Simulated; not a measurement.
## 14-atom H-ended SiGe nanodots: computed trends

8 gas-phase species were relaxed and their properties computed with PBE0-D3(BJ)/def2-SVP // PBE-D3(BJ)/def2-SVP. The level after // gave the geometry.

Orbital energies are measured against the vacuum level. The ionisation energy is E(N − 1) − E(N) at the parent's geometry. The sites of the replaced atoms aren't shown; other arrangements give other values.

A: Si14H20 nanodot (34 atoms, charge 0, multiplicity 1)
B: Si12Ge2H20 nanodot, form with Ge on one chosen set of sites (34 atoms, charge 0, multiplicity 1)
C: Si10Ge4H20 nanodot, form with Ge on one chosen set of sites (34 atoms, charge 0, multiplicity 1)
D: Si8Ge6H20 nanodot, form with Ge on one chosen set of sites (34 atoms, charge 0, multiplicity 1)
E: Si6Ge8H20 nanodot, form with Ge on one chosen set of sites (34 atoms, charge 0, multiplicity 1)
F: Si4Ge10H20 nanodot, form with Ge on one chosen set of sites (34 atoms, charge 0, multiplicity 1)
G: Si2Ge12H20 nanodot, form with Ge on one chosen set of sites (34 atoms, charge 0, multiplicity 1)
H: Ge14H20 nanodot (34 atoms, charge 0, multiplicity 1)

```json
[
 {"species": "A", "HOMO (eV)": "-7.34", "LUMO (eV)": "-1.25", "HOMO–LUMO gap (eV)": "6.09", "vertical ionisation energy (Delta-SCF) (eV)": "8.49", "dipole moment (D)": "0.00"},
 {"species": "B", "HOMO (eV)": "-7.28", "LUMO (eV)": "-1.19", "HOMO–LUMO gap (eV)": "6.09", "vertical ionisation energy (Delta-SCF) (eV)": "8.43", "dipole moment (D)": "0.13"},
 {"species": "C", "HOMO (eV)": "-7.25", "LUMO (eV)": "-1.14", "HOMO–LUMO gap (eV)": "6.12", "vertical ionisation energy (Delta-SCF) (eV)": "8.40", "dipole moment (D)": "0.07"},
 {"species": "D", "HOMO (eV)": "-7.21", "LUMO (eV)": "-1.07", "HOMO–LUMO gap (eV)": "6.14", "vertical ionisation energy (Delta-SCF) (eV)": "8.34", "dipole moment (D)": "0.08"},
 {"species": "E", "HOMO (eV)": "-7.17", "LUMO (eV)": "-1.00", "HOMO–LUMO gap (eV)": "6.17", "vertical ionisation energy (Delta-SCF) (eV)": "8.30", "dipole moment (D)": "0.09"},
 {"species": "F", "HOMO (eV)": "-7.12", "LUMO (eV)": "-0.94", "HOMO–LUMO gap (eV)": "6.19", "vertical ionisation energy (Delta-SCF) (eV)": "8.25", "dipole moment (D)": "0.05"},
 {"species": "G", "HOMO (eV)": "-7.07", "LUMO (eV)": "-0.88", "HOMO–LUMO gap (eV)": "6.20", "vertical ionisation energy (Delta-SCF) (eV)": "8.19", "dipole moment (D)": "0.03"},
 {"species": "H", "HOMO (eV)": "-7.04", "LUMO (eV)": "-0.81", "HOMO–LUMO gap (eV)": "6.23", "vertical ionisation energy (Delta-SCF) (eV)": "8.15", "dipole moment (D)": "0.00"}
]
```

The HOMO runs from -7.34 eV (A) to -7.04 eV (H), a spread of 0.30 eV. The LUMO runs from -1.25 eV (A) to -0.81 eV (H), a spread of 0.44 eV. The HOMO–LUMO gap runs from 6.09 eV (B) to 6.23 eV (H), a spread of 0.14 eV. The vertical ionisation energy (Delta-SCF) runs from 8.15 eV (H) to 8.49 eV (A), a spread of 0.34 eV. The dipole moment runs from 0.00 D (H) to 0.13 D (B), a spread of 0.13 D. The vertical ionisation energy (Delta-SCF) plus ε(HOMO) averages 1.13 eV, a measure of how far orbital energies of this functional are from removal energies.

PBE-D3(BJ)/def2-SVP minus the first level at the same geometries, species by species (eV):

| species | HOMO–LUMO gap | vertical ionisation energy (Delta-SCF) |
|---|---|---|
| A | -1.66 | -0.50 |
| B | -1.67 | -0.49 |
| C | -1.67 | -0.49 |
| D | -1.66 | -0.49 |
| E | -1.65 | -0.49 |
| F | -1.65 | -0.48 |
| G | -1.62 | -0.48 |
| H | -1.65 | -0.48 |

The mean shift of the HOMO–LUMO gap is -1.65 eV. The mean shift of the vertical ionisation energy (Delta-SCF) is -0.49 eV. Orbital gaps move far more with the share of exact exchange than differences of total energies do.

Derived quantity: redistribution energy (mixed species minus the weighted end members), in kcal/mol. Level 1: PBE-D3(BJ)/def2-SVP. Level 2: PBE0-D3(BJ)/def2-SVP // PBE-D3(BJ)/def2-SVP.

| case | level 1 | level 2 |
|---|---|---|
| 12 Ge: Si2Ge12H20 nanodot, form with Ge on one chosen set of sites | -1.8 | -2.0 |
| 2 Ge: Si12Ge2H20 nanodot, form with Ge on one chosen set of sites | -0.9 | -1.1 |
| 4 Ge: Si10Ge4H20 nanodot, form with Ge on one chosen set of sites | -0.4 | -0.9 |
| 6 Ge: Si8Ge6H20 nanodot, form with Ge on one chosen set of sites | 0.1 | -0.4 |
| 8 Ge: Si6Ge8H20 nanodot, form with Ge on one chosen set of sites | 0.2 | -0.4 |
| 10 Ge: Si4Ge10H20 nanodot, form with Ge on one chosen set of sites | 0.4 | -0.1 |

At level 1 the values run from -1.8 to 0.4 kcal/mol. Level 2 differs from level 1 by 0.4 kcal/mol on average, and both put the cases in the same order.

Limits: lone species in the gas phase, one start for each with no search for lower structures at the DFT level, no frequency check at the DFT level, no zero-point, thermal or spin–orbit terms unless named.

Codes: unnamed code.
